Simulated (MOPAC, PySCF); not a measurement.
C6H18GaN3, SMILES `C[N](C)[Ga]([N](C)C)[N](C)C`, neutral singlet in the gas phase. 

Cartesian coordinates (Å):
```xyz
28

C     -2.5168    -1.3630     0.2705
N     -1.1383    -1.4253    -0.1285
C     -0.7354    -2.7104    -0.6278
Ga     0.0005     0.0001    -0.0021
N     -0.6574     1.7048    -0.0762
C     -1.8763     2.0468    -0.7548
C     -0.0048     2.8235     0.5452
N      1.7970    -0.2794     0.1951
C      2.3429    -1.4598     0.8051
C      2.7906     0.6629    -0.2388
H     -3.2106    -1.5712    -0.5710
H     -2.7684    -0.3679     0.6675
H     -2.7527    -2.1013     1.0651
H     -0.8444    -3.5133     0.1314
H      0.3179    -2.6979    -0.9462
H     -1.3389    -3.0212    -1.5059
H     -1.7098     2.8042    -1.5488
H     -2.6392     2.4705    -0.0681
H     -2.3209     1.1633    -1.2374
H      0.9082     2.5059     1.0712
H      0.2877     3.6038    -0.1886
H     -0.6568     3.3212     1.2932
H      2.9627    -1.2189     1.6939
H      2.9937    -2.0322     0.1111
H      1.5429    -2.1365     1.1415
H      3.4102     1.0421     0.6009
H      3.4925     0.2157    -0.9732
H      2.3241     1.5333    -0.7244
```
Charge 0, spin multiplicity 1.

All levels are single points at this geometry (PBE0-D3(BJ)/def2-SVP); Pople sets use spherical d functions. Orbital energies aren't observables, and empty levels follow the basis.

| level | HOMO (eV) | LUMO (eV) | gap (eV) | dipole (D) | vertical IE, Delta-SCF (eV) |
|---|---|---|---|---|---|
| PBE-D3(BJ)/def2-TZVP in PySCF | -4.52 | -0.50 | 4.02 | 0.01 | – |
| PBE0-D3(BJ)/def2-TZVP in PySCF | -5.78 | 0.41 | 6.19 | 0.01 | 7.28 |
| B3LYP/3-21G in PySCF | -5.01 | 0.73 | 5.74 | 0.01 | – |
| B3LYP/6-311+G** (LANL2DZ on Ga) in PySCF | -5.61 | -0.25 | 5.37 | 0.01 | – |
| B3LYP/LANL2DZ in PySCF | -5.23 | 0.64 | 5.87 | 0.02 | – |
| SVWN5/6-31G* in PySCF | -4.34 | -0.54 | 3.79 | 0.01 | – |
| HF/STO-3G in PySCF | -6.26 | 7.02 | 13.28 | 0.01 | – |
| AM1 in MOPAC | -8.14 | -1.45 | 6.69 | 0.02 | – |
| PM6 in MOPAC | -7.57 | 0.45 | 8.01 | 0.02 | – |
